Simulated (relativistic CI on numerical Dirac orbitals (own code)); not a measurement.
**Inner-shell lines of Au⁵⁵⁺**

These numbers are calculated, not measured: Dirac-Coulomb-Breit CI, KLI orbitals optimised for each configuration, model QED (radiative potential, 1s self-energy scaled to tabulated hydrogen-like ionisation energies), unscaled Slater integrals (own radial code, finite nucleus).

Configurations in the expansion (outside the closed core 1s2 2p6 3s2 3p6): 2s2 3d6, 2s 3d6 4p. Levels of other configurations are missing.

The table holds the strongest lines. The upper levels have an inner-shell vacancy. Auger decay, open to those above the ionisation limit, is not computed, and radiative decays to configurations outside the model are missing too. Absolute energies can be off by a few tenths of a per cent, so close lines can change order. LS names give the leading component, which can be well under half, for lower levels too. Brackets number the levels in order of energy.

```csv
λ (Å),Upper,Lower,A (s⁻¹),gA (s⁻¹)
0.849773,2s 3d6 4p 5F°_5 [36],2s2 3d6 3F_4 [1],1.52e+14,1.68e+15
0.849523,2s 3d6 4p 3H°_6 [49],2s2 3d6 3G_5 [8],1.09e+14,1.42e+15
0.849479,2s 3d6 4p 5F°_5 [47],2s2 3d6 5D_4 [5],1.35e+14,1.48e+15
0.849409,2s 3d6 4p 3I°_7 [51],2s2 3d6 3H_6 [7],1.57e+14,2.36e+15
0.849141,2s 3d6 4p 3G°_5 [76],2s2 3d6 1G_4 [12],1.51e+14,1.66e+15
0.849091,2s 3d6 4p 5I°_6 [114],2s2 3d6 3H_5 [20],1.31e+14,1.71e+15
0.848965,2s 3d6 4p 3I°_7 [119],2s2 3d6 1I_6 [21],1.58e+14,2.37e+15
0.848944,2s 3d6 4p 3G°_5 [148],2s2 3d6 3F_4 [27],1.52e+14,1.68e+15
0.848453,2s 3d6 4p 3H°_5 [251],2s2 3d6 1G_4 [31],1.55e+14,1.71e+15
0.839731,2s 3d6 4p 3H°_6 [178],2s2 3d6 3H_6 [7],1.38e+14,1.79e+15
0.839478,2s 3d6 4p 3H°_6 [284],2s2 3d6 1I_6 [21],1.24e+14,1.61e+15
0.839467,2s 3d6 4p 1H°_5 [285],2s2 3d6 1I_6 [21],1.60e+14,1.76e+15
0.839228,2s 3d6 4p 3G°_5 [100],2s2 3d6 3F_4 [1],1.54e+14,1.70e+15
0.839208,2s 3d6 4p 3H°_5 [236],2s2 3d6 1G_4 [12],1.39e+14,1.53e+15
0.839079,2s 3d6 4p 3I°_7 [193],2s2 3d6 3H_6 [7],1.51e+14,2.27e+15
0.838976,2s 3d6 4p 3F°_4 [382],2s2 3d6 3F_3 [33],1.52e+14,1.37e+15
0.838951,2s 3d6 4p 3G°_5 [376],2s2 3d6 1G_4 [31],1.91e+14,2.10e+15
0.838893,2s 3d6 4p 3I°_7 [308],2s2 3d6 1I_6 [21],1.40e+14,2.10e+15
0.838877,2s 3d6 4p 5F°_5 [185],2s2 3d6 5D_4 [5],1.31e+14,1.45e+15
0.838802,2s 3d6 4p 3G°_5 [347],2s2 3d6 3F_4 [27],1.44e+14,1.58e+15
```

The calculation behind this took 0.86 s of wall time on one thread (processor not recorded).
